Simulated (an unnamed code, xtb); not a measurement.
**Relative energy of two isomers of C3H7F3Si**

Structure I: `C[C@H]([SiH3])C(F)(F)F`, a singlet. Structure II: `C[SiH2]CC(F)(F)F`, a singlet. Both are isolated molecules in the gas phase, relaxed with PBE-D3(BJ)/def2-SVP; each stands in its lowest conformer found.

Quicker runs give these differences E(II) − E(I): GFN2-xTB +4.7 kcal/mol; HF/STO-3G −11.4 kcal/mol (at GFN2-xTB geometries); r2SCAN-D4/def2-SVP −10.5 kcal/mol (at GFN2-xTB geometries).

Task: Which of the two would you expect CCSD(T)/def2-SVP + ΔMP2/def2-TZVPP electronic energies to favour?

Result: Structure II; the calculation gives E(II) − E(I) = −10.9 kcal/mol.

The same difference at several levels:

```
                             level             geometry  E(II) − E(I) (kcal/mol)  departure from the last row (kcal/mol)  job, with rough time for the two
                          GFN2-xTB             GFN2-xTB                      +4.7                                   +15.6                      optimisation
                         HF/STO-3G             GFN2-xTB                     −11.4                                    −0.5              single point, 0.36 s
                r2SCAN-D4/def2-SVP             GFN2-xTB                     −10.5                                    +0.4               single point, 3.6 s
               PBE-D3(BJ)/def2-SVP  PBE-D3(BJ)/def2-SVP                      −9.9                                    +1.0                optimisation, 35 s
                       HF/def2-SVP  PBE-D3(BJ)/def2-SVP                     −10.2                                    +0.7           part of the CCSD(T) run
                      MP2/def2-SVP  PBE-D3(BJ)/def2-SVP                      −8.9                                    +2.0           part of the CCSD(T) run
                  CCSD(T)/def2-SVP  PBE-D3(BJ)/def2-SVP                      −8.2                                    +2.7                      single point
CCSD(T)/def2-SVP + ΔMP2/def2-TZVPP  PBE-D3(BJ)/def2-SVP                     −10.9                                                        single point, 63 s
```

As drawn, II has 1 C–Si, 1 C–H in place of 1 C–C, 1 Si–H.

GFN2-xTB puts the two in the other order. The largest departure from CCSD(T)/def2-SVP + ΔMP2/def2-TZVPP is that of GFN2-xTB, 15.6 kcal/mol. The last row adds to CCSD(T) the change of the MP2 difference between the two basis sets, here −2.7 kcal/mol.

With thermal terms from frequencies at re-optimised GFN2-xTB minima (ideal gas, soft modes damped towards free rotors, one conformer each, 298.15 K, 1 atm): on the last row, ΔE + ΔZPE = −10.3, ΔH = −10.1, ΔG = −10.7 kcal/mol.

The correlated steps freeze 11 core orbitals. Mirror images aren't counted in ΔG. Run with the unnamed code, xtb 6.7.1; the last row on 4 threads of Arm Neoverse V1 on a shared host.

Wall times with 14 atoms in the input: unnamed code (10 runs), 0.18 to 25 s each. They ran on 4 threads of Arm Neoverse V1. The machines were shared, so the times are rough. The unnamed code was a development build.
